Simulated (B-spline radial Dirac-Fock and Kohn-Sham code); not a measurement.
The computed values come from a radial finite-basis atomic code: ΔSCF Dirac-Fock with Breit, self-energy and vacuum polarisation, finite nucleus, configuration average. Free atoms and ions in their tabulated ground configurations, energies from the vacuum level.

Question: Order these levels by binding energy, lowest first.
A. Tl⁶⁺ 4f5/2
B. Rn⁷⁺ 5d5/2
C. Mt⁴⁺ 6s
D. Cs³⁺ 4p1/2
E. Cf⁷⁺ 6p1/2
F. Fe²⁺ 3s

Answer: F (129.9 eV), E (133.0 eV), B (138.0 eV), C (169.4 eV), A (216.2 eV), D (222.2 eV).

Question: Order these levels by binding energy, lowest first.
A. Pa⁴⁺ 1s
B. Rn 1s
C. Hs³⁺ 1s
D. Th²⁺ 1s
E. Fm²⁺ 1s
F. Pu³⁺ 1s

Answer: B (98398.0 eV), D (109660.1 eV), A (112639.2 eV), F (121814.1 eV), E (141939.0 eV), C (173071.0 eV).
